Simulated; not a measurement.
GeH3(NHEt) (C2H9GeN). Total charge 0; triplet. Geometry r2SCAN-D4/def2-SVP, that of the neutral singlet; atoms count from 1.

Cartesian coordinates in Å:
```
Ge -1.102 1.870 -0.091
H -2.016 2.383 1.030
H 0.110 2.792 -0.291
H -1.899 1.813 -1.419
N -0.451 0.241 0.464
C 0.427 -0.520 -0.414
C 1.121 -1.645 0.341
H -1.163 -0.353 0.886
H -0.095 -0.942 -1.302
H 1.189 0.173 -0.817
H 1.688 -1.244 1.194
H 1.809 -2.200 -0.316
H 0.384 -2.366 0.735
```

At PBE0-D4/def2-TZVP a singlet of charge 0 lies 5.36 eV below the triplet at the same geometry.

(1) Estimate the Mulliken populations from the PBE0/def2-TZVP orbitals of the program.

(2) Where does the spin sit?

(3) And the Mayer bond orders between heavy atoms (over 0.3)?

Results:

(1) 
```
atom  charge (e)  spin (α − β)
 Ge1       -0.50          0.82
  H2        0.04         -0.02
  H3        0.03         -0.02
  H4        0.06          0.08
  N5        0.34          0.52
  C6        0.00         -0.16
  C7       -0.30         -0.05
  H8       -0.16          0.46
  H9        0.08          0.19
 H10        0.08          0.08
 H11        0.12          0.02
 H12        0.11          0.03
 H13        0.10          0.04
```
Mulliken values depend strongly on the basis.

(2) Summed by element: Ge 0.82, H 0.86, N 0.52, C -0.20, of 2 unpaired in all. Largest on single atoms: Ge1 0.82, N5 0.52, H8 0.46.

(3) N5–C6 1.11 (1.46 Å); C6–C7 1.02 (1.52 Å).
